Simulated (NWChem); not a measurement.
```csv
,SMILES,formula,geometry optimised at
A,N[Se]Br,NH2SeBr,PBE0/def2-SVP
B,[Te](N)Br,NH2TeBr,PBE0/def2-SVP
C,[NH2][Be][Br],BeNH2Br,PBE0/def2-SVP
D,[NH2][Zn][Br],ZnNH2Br,PBE0/def2-SVP
```

Task: Rank by lowest singlet excitation energy, lowest first, as NWChem gives it at CAM-B3LYP/def2-SVPD, TDA; def2 core potentials past Kr. Flexible species stand in one conformer each, which need not be the lowest.

Result: B (2.58 eV), A (2.95 eV), D (5.13 eV), C (6.09 eV)
